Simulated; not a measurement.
H$_{6}$InP (SMILES P.[InH3]), singlet, at a GFN2-xTB geometry (such geometries of metal compounds can be far from the true shape) (all electrons, no relativity), with bond 8-5 at 1.4 times its length; CASSCF(2,3)/STO-3G run with an electronic-structure code.

Here is a job for the program.
Input:
```yaml
crystal:
  periodic: [false, false, false]
  atoms:
    - {symbol: In, position_ang: [-0.57815179, -0.25140471, 0.35455545]}
    - {symbol: H, position_ang: [0.16812822, -0.93158658, 1.71181020]}
    - {symbol: H, position_ang: [-1.49647475, 1.15945696, 0.51828173]}
    - {symbol: H, position_ang: [-0.83118449, -1.23496408, -1.01362066]}
    - {symbol: P, position_ang: [1.61333835, 0.73167294, -0.94210926]}
    - {symbol: H, position_ang: [2.36942616, -0.35032638, -1.35677492]}
    - {symbol: H, position_ang: [2.68211501, 1.60774924, -0.87787253]}
    - {symbol: H, position_ang: [1.08695796, 1.23810184, -2.73591873]}
basis:
  gaussian:
    orbitals: STO-3G
hamiltonian:
  xc: hf
magnetization: {spin_polarized: false}
correlation: {active_space: {window: {electrons: 2, orbitals: 3}}}
```

Problem. Predict the main parts of the log of this run.

Solution. 
```
Functional definition: HF
544 factors; integrals over basis functions are off by at most 3.5e-5 eV
mean field evaluation 1: about -163897.3875 eV, gradient 1.3e1 eV
mean field evaluation 2: about -163897.3874 eV, gradient 1.3e1 eV
mean field evaluation 4: about -163898.3323 eV, gradient 9.6e-1 eV
mean field evaluation 8: about -163898.3378 eV, gradient 1.4e-6 eV
mean field -163898.33776198 eV, -6023.1528184693 hartree, gradient 1.5e-6 eV, S^2 0.000000; 0 other end points of the search recorded, 0 dependent functions left out
reference -163898.33776198 eV, -6023.1528184693 hartree; 35, 35 occupied and 7, 7 virtual orbitals, 544 factors
state -163899.66126849 eV, -6023.2014564366 hartree
Total energy: -163899.66126849 eV, -6023.2014564366 hartree
```
